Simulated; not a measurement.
The numbers below are computed, except where a source is named.
Hf4+, configuration [Xe] 4f13 5f1 (not the ground configuration). Level of theory: Dirac Kohn-Sham, BP86, spin-unpolarised, spherical densities, finite nucleus; open shells are shared between the two j in proportion to 2j + 1; Fermi nuclear charge, rms radius 5.347 fm (a radial shooting solver on a logarithmic mesh with Libxc functionals).

Normalised radial functions P(r) = r R(r) (large component), r in bohr:

```
   r/bohr * 4f5/2 (the largest magnitude, 1.25, reaches the edge; | marks zero)
 0.002753 *
 0.003761 *
 0.005097 *
 0.006908 *
 0.009437 *
  0.01279 *
  0.01733 *
  0.02368 *
  0.03209 *
  0.04349 |*
  0.05942 | *
  0.08053 |   *
   0.1091 |       *
   0.1491 |                *
   0.2021 |                            *
   0.2739 |                                          *
   0.3741 |                                                     *
   0.5071 |                                                      *
   0.6872 |                                             *
   0.9314 |                               *
    1.272 |                 *
    1.724 |       *
    2.337 |  *
    3.193 |*
    4.327 *
    5.864 *
    8.012 *
    10.86 *
```

4f5/2: eigenvalue -73.759 eV, 0 radial nodes, <r> = 0.639 bohr, 90 % of the charge inside 1.06 bohr.

The calculation behind this took 0.17 s of wall time on one thread of Arm Neoverse V2. The host was shared with other jobs, which can slow a run.
